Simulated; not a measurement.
The gradient vanishes at this geometry of Cl3MnO2, reached from a start meant as MnO2Cl3 (point group C2v).

```xyz
6

Mn    -0.0579    -0.0420     0.0000
O      1.6557     0.3852     0.0000
O      0.8780     1.4556     0.0000
Cl    -1.6327     1.5226     0.0000
Cl    -1.7866    -1.2980     0.0000
Cl     0.9435    -2.0233     0.0000
```
Charge 0, spin multiplicity 1.

Is this stationary point a minimum or a saddle point for PBE0-D3(BJ)/def2-TZVP, restricted as run? Give the evidence from the Hessian.

First-order saddle, 123i cm⁻¹. Harmonic wavenumbers (cm⁻¹): 123i, 126, 148, 238, 267, 286 (the lowest ones). The lowest imaginary mode moves mainly O2, O3, Cl5, Cl4, Cl6. Stepping along it and relaxing lowers the energy by 195.2 kJ/mol: the bonds are kept, in a shape that is five-coordinate with largest angles of 132° and 132°, with a side-on O₂ ligand whose O–O bond, already formed at the saddle, is 1.33 Å long (that point against this one: Cl–Mn 2.05/2.10 against 2.14/2.22 Å; sorted bond angles differing by up to 50°; Cl–Mn–O–O torsions 34/100/156° against 0/180°), and the point group is then Cs (minimum). Both points are on the restricted singlet surface; open-shell states, which may lie lower, were not tried. The finite-difference Hessian keeps the D3 coordination weights fixed.
